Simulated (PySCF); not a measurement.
Isomers of C4H11NSi, from PySCF, PBE0-D3(BJ)/def2-SVP geometry optimisation, gas phase. One conformer each, no zero-point energy, no frequencies.

Task: Which is lowest in electronic energy at this level?
A. `[CH3:1][NH:2][SiH2:3][CH:4]1[CH2:5][CH2:6]1` with C1–N2–Si3–C4 164°, N2–Si3–C4–C5 90°: A = 8748, B = 1303, C = 1220 MHz, dipole 1.16 D
B. `[CH2:1]=[N:2][SiH2:3][CH2:4][CH2:5][CH3:6]` with C1–N2–Si3–C4 120°, N2–Si3–C4–C5 162°, Si3–C4–C5–C6 61°: A = 8324, B = 1192, C = 1136 MHz, dipole 1.17 D
C. `[CH3:1][N:2]([CH3:3])[SiH:4]1[CH2:5][CH2:6]1` with C1–N2–Si4–C5 124°: A = 5155, B = 1910, C = 1632 MHz, dipole 1.03 D
D. `[CH3:1][NH:2][Si@@H:3]1[CH2:4][C@H:5]1[CH3:6]` with C1–N2–Si3–C4 -69°: A = 7787, B = 1444, C = 1364 MHz, dipole 1.32 D
E. `[CH3:1][Si@H:2]1[CH2:3][CH2:4][CH2:5][NH:6]1` with C1–Si2–C3–C4 100°, Si2–C3–C4–C5 37°, C3–C4–C5–N6 -42°, C4–C5–N6–Si2 27°: A = 4733, B = 2290, C = 1890 MHz, dipole 0.55 D
F. `[CH2:1]=[N:2][Si@H:3]([CH3:4])[CH2:5][CH3:6]` with C1–N2–Si3–C4 -121°, N2–Si3–C5–C6 -58°: A = 2925, B = 2392, C = 1449 MHz, dipole 0.65 D

Result: E. That is `C[Si@H]1CCCN1`, 21.4 kcal/mol below the next.

| SMILES | mapped SMILES | E (Eh) | relative (kcal/mol) | relative (kJ/mol) | dipole (D) |
| --- | --- | --- | --- | --- | --- |
| C[Si@H]1CCCN1 | [CH3:1][Si@H:2]1[CH2:3][CH2:4][CH2:5][NH:6]1 | -502.71622 | 0.0 | 0.0 | 0.55 |
| C=N[Si@H](C)CC | [CH2:1]=[N:2][Si@H:3]([CH3:4])[CH2:5][CH3:6] | -502.68204 | 21.4 | 89.7 | 0.65 |
| C=N[SiH2]CCC | [CH2:1]=[N:2][SiH2:3][CH2:4][CH2:5][CH3:6] | -502.66481 | 32.3 | 135.0 | 1.17 |
| CN[SiH2]C1CC1 | [CH3:1][NH:2][SiH2:3][CH:4]1[CH2:5][CH2:6]1 | -502.66371 | 33.0 | 137.9 | 1.16 |
| CN[Si@@H]1C[C@H]1C | [CH3:1][NH:2][Si@@H:3]1[CH2:4][C@H:5]1[CH3:6] | -502.65457 | 38.7 | 161.9 | 1.32 |
| CN(C)[SiH]1CC1 | [CH3:1][N:2]([CH3:3])[SiH:4]1[CH2:5][CH2:6]1 | -502.64544 | 44.4 | 185.8 | 1.03 |

As drawn, the lowest has an N–H bond, which the highest lacks; the highest has a three-membered ring, which the lowest lacks.

Run times: 6 timed runs behind this (PBE0-D3(BJ)/def2-SVP geometry optimisation; inputs of 17 atoms) took 73 s to 2.3 min of wall time each (median 1.7 min), on one thread of Arm Neoverse N1 (where recorded). Some hosts were shared with other jobs, which can slow a run.
